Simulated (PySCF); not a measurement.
Do core-level shifts follow atomic charges?

Compound: Cu(AsH3)Ph, C6H8AsCu (singlet state).
Geometry (PBE0-D3(BJ)/def2-SVP, Å), atoms numbered from 1 in this order:
```
atom  x, y, z in Å
Cu1   -0.0002   -0.0631    1.7425
As2   -0.0309   -0.0720    4.0641
H3    -1.0923   -0.8432    4.8150
H4    -0.1882    1.2313    4.8137
H5     1.1565   -0.5887    4.8444
C6     0.0085   -0.0173   -0.1664
C7    -1.1821   -0.0840   -0.9159
C8    -1.1874   -0.0474   -2.3116
C9     0.0128    0.0589   -3.0129
C10    1.2109    0.1274   -2.3033
C11    1.2011    0.0895   -0.9076
H12   -2.1468   -0.1676   -0.4035
H13   -2.1348   -0.1016   -2.8565
H14    0.0143    0.0880   -4.1059
H15    2.1601    0.2105   -2.8414
H16    2.1642    0.1454   -0.3885
```

Binding energies: PySCF, delta-SCF UKS SCAN, pcX-2 on the ionised atom (unc-x2c-TZVPall on a metal), pcseg-1 elsewhere, spin-free X2C. Charges: PBE0/pcSseg-1 (pcSseg-2 on Cu) ground-state density, for the ionised atom.

```
atom                  environment  C 1s (eV)  Mulliken (e)  IAO (e)  Hirshfeld (e)  ESP (e)
  C6  carbon bonded to 2 C and Cu     288.36        -0.359   -0.420         -0.185   -0.447
  C7   carbon bonded to 2 C and H     288.99        -0.079   -0.157         -0.081   -0.008
  C9   carbon bonded to 2 C and H     289.18        -0.100   -0.164         -0.064   -0.054
  C8   carbon bonded to 2 C and H     289.20        -0.089   -0.163         -0.064   -0.209
```

Q: Give the correlation coefficient and slope of binding energy on charge for each scheme.

A: Hirshfeld: r = 0.99, slope 6.7 eV per e; IAO: r = 0.96, slope 2.9 eV per e; Mulliken: r = 0.96, slope 2.8 eV per e; ESP: r = 0.80, slope 1.6 eV per e. On 4 points no scheme stands out.

Q: The point-charge model writes a binding energy as kq + V + constant, with V the potential of the other atoms' charges at the site. What does it give with the Hirshfeld charges?

A: V = Σ 14.40 eV Å × q/r over all other atoms: -0.05 eV at C6, -1.39 eV at C7, -1.05 eV at C9, -1.17 eV at C8. Fitting binding energy − V to q gives k = 16.2 eV per e and leaves an rms residual of 0.15 eV, against 0.04 eV for the fit on q alone. The model has no term for differences in relaxation between sites.

Spin contamination (⟨S²⟩ against 0.75 for a pure doublet) is marked for C 1s of C6 (0.87), which makes this value less certain. Isolated species at its PBE0-D3(BJ)/def2-SVP geometry, gas phase. Metal 2p energies of this one-determinant scheme are less reliable than its 1s energies.

Time and hardware: of two timed runs behind this (inputs of 16 atoms), the shorter took 91 s of wall time and the longer 1.8 min, on one thread of Arm Neoverse V1. For example: PBE0/pcSseg-1 Cu:pcSseg-2 NMR shielding, 91 s. The hosts were shared, so the times are rough.
